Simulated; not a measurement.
All-electron atom: Cs II in [Xe] (the NIST ground configuration).

All-electron calculation, non-relativistic Kohn-Sham, PBE, spin-polarised, spherical densities, point nucleus; relativity is left out, which matters for an element this heavy. Program: a radial shooting solver on a logarithmic mesh with Libxc functionals.

Energy parts (Ry):
total: -15111.8412
kinetic: 15106.5719
electron-nucleus: -35802.8914
Hartree: 5956.6678
exchange-correlation: -372.1895

Orbitals (lengths in bohr, moments of r in powers of bohr; <r^-3> diverges for s and p1/2):
1s: occ. 2; eigenvalue (Ry) -2516.415; <r^2> 0.001021; <r> 0.02763; <1/r> 54.47
2s: occ. 2; eigenvalue (Ry) -384.6438; <r^2> 0.01653; <r> 0.1187; <1/r> 12.53
2p: occ. 6; eigenvalue (Ry) -362.4798; <r^2> 0.01239; <r> 0.1010; <r^-3> 5510; <1/r> 12.55
3s: occ. 2; eigenvalue (Ry) -80.16358; <r^2> 0.1119; <r> 0.3132; <1/r> 4.604
3p: occ. 6; eigenvalue (Ry) -70.73629; <r^2> 0.1065; <r> 0.3034; <r^-3> 1051; <1/r> 4.532
3d: occ. 10; eigenvalue (Ry) -53.19948; <r^2> 0.08852; <r> 0.2740; <r^-3> 172.7; <1/r> 4.407
4s: occ. 2; eigenvalue (Ry) -15.33100; <r^2> 0.5920; <r> 0.7245; <1/r> 1.910
4p: occ. 6; eigenvalue (Ry) -11.93593; <r^2> 0.6430; <r> 0.7521; <r^-3> 214.3; <1/r> 1.813
4d: occ. 10; eigenvalue (Ry) -6.06841; <r^2> 0.8038; <r> 0.8314; <r^-3> 28.05; <1/r> 1.590
5s: occ. 2; eigenvalue (Ry) -2.19250; <r^2> 3.697; <r> 1.812; <1/r> 0.7188
5p: occ. 6; eigenvalue (Ry) -1.37070; <r^2> 4.967; <r> 2.090; <r^-3> 25.89; <1/r> 0.6183

The highest occupied level is 5p at -18.649 eV. The density falls to 0.001 e/bohr^3 at r = 4.06 bohr.

Time and hardware: the run behind this needed 0.31 s on one thread (processor not recorded).
